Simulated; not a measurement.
Polarisabilities and homonuclear dispersion coefficients (atomic units). Method: scalar-relativistic Kohn-Sham, LDA (Slater exchange, VWN5 correlation), spin-polarised, spherical densities, finite nucleus; open shells are filled with parallel spins first (spin-orbit coupling, left out, can overturn this in heavy ions); Fermi nuclear charge, rms radius of each element as measured or else 0.836 A^(1/3) + 0.57 fm; computed with a radial shooting solver on a logarithmic mesh with Libxc functionals. Response by self-consistent Sternheimer equations with the Hartree and adiabatic LDA kernel, the relativistic mass of each level held fixed and spin-orbit coupling left out. For heavy and open-shell atoms this level of theory can miss by tens of per cent. "Uncoupled" leaves out the induced potential. Quadrupole and octupole values are given only where no p, d or f shell is open.

species  configuration  alpha1 (bohr^3)  alpha1, uncoupled  alpha2 (bohr^5)  alpha3 (bohr^7)     C6     C8
Cl3+      [Ne] 3s2 3p2            4.300              7.199                -                -  11.59      -
Mg+           [Ne] 3s1            30.32              35.27            163.1             1692  124.7   4307
Co+           [Ar] 3d8            10.56              14.20                -                -  37.90      -
Th3+          [Rn] 5f1            13.75              28.32                -                -  82.85      -
Bi3+              [Hg]            9.387              17.93            25.40            163.5  57.56  889.9
Nb+           [Kr] 4d4            28.17              39.63                -                -  182.8      -

Time and hardware: 6 timed runs behind this needed 0.74 to 4.9 s of wall time each (median 1.6 s), on one thread (processor not recorded).
